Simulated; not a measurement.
Molecule: 1-iodocyclopenta-1,3-diene, C$_{5}$H$_{5}$I (charge 0, singlet). SMILES: IC1=CC=CC1

Atoms: I1, C2, C3, C4, C5, C6, H7, H8, H9, H10, H11. Bonds: I1-C2, C2-C3, C2-C6, C3-C4, C3-H7, C4-C5, C4-H8, C5-C6, C5-H9, C6-H10, C6-H11.

Optimised bond lengths (Å) and angles (degrees) at several levels: PBE/def2-TZVP with the program; r2SCAN/def2-TZVP with the program; PBE0/def2-TZVP with the program.

```tsv
coordinate	PBE/def2-TZVP	r2SCAN/def2-TZVP	PBE0/def2-TZVP
I1-C2	2.082	2.073	2.064
C2-C3	1.355	1.347	1.342
C2-C6	1.503	1.498	1.494
C3-C4	1.463	1.460	1.459
C3-H7	1.088	1.081	1.081
C4-C5	1.355	1.347	1.342
C4-H8	1.090	1.083	1.082
C6-H10	1.104	1.097	1.097
I1-C2-C3	126.9	126.9	126.8
I1-C2-C6	123.1	122.9	123.1
```
